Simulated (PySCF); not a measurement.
Bonds (- single, = double, # triple, : aromatic): C1-C2 1.502 Å, C2=O3 1.204 Å, C2-S4 1.797 Å, S4-Si5 2.170 Å. C1 carries H6, H7, H8; Si5 carries H9, H10, H11.

Geometry: PBE0-D3(BJ)/def2-SVP; GIAO shifts from PySCF 2.14.0 with density-fitted response routines, gas phase, non-relativistic, averaged over equivalent atoms.

At PBE0/aug-cc-pVDZ (177 basis functions, 20 s wall time on 1 thread of an Arm Neoverse V1, shared host):
```
     atoms  δ (ppm)
        C2    198.8
        C1     31.9
        O3    573.4
        S4     78.1
       Si5    -60.4
H9/H10/H11     4.63
  H6/H7/H8     2.57
```

Scale: 13C (σ = 195.12 ppm) and 29Si (σ = 416.72 ppm) and 1H (σ = 31.39 ppm) vs TMS; 17O (σ = 335.91 ppm) vs H2O; 33S (σ = 557.74 ppm) vs CS2 (reference shieldings calculated alike).

Problem. What do these become at LC-wPBE/pcSseg-2?

Solution. 
| atoms | δ at LC-wPBE/pcSseg-2 | change |
| --- | --- | --- |
| C2 | 218.7 | +19.9 |
| C1 | 35.8 | +3.9 |
| O3 | 635.9 | +62.5 |
| S4 | 79.8 | +1.7 |
| Si5 | -61.0 | -0.6 |
| H9/H10/H11 | 4.36 | -0.27 |
| H6/H7/H8 | 2.43 | -0.14 |

Referencing at the same level of theory: 13C (σref 188.30) and 29Si (σref 346.67) and 1H (σref 31.32) vs TMS; 17O (σref 332.63) vs H2O; 33S (σref 500.63) vs CS2.

The largest change is at O3 (carbonyl oxygen). Cost: 278 basis functions, 57 s wall time on 1 thread of an Arm Neoverse V1, shared host.

Unscaled 17O shifts of doubly bonded oxygen tend to come out too high, by tens of ppm or more. Experimental scales use liquid or dissolved standards, which lie at an offset from isolated H2O (liquid H2O: subtract about 36 ppm).
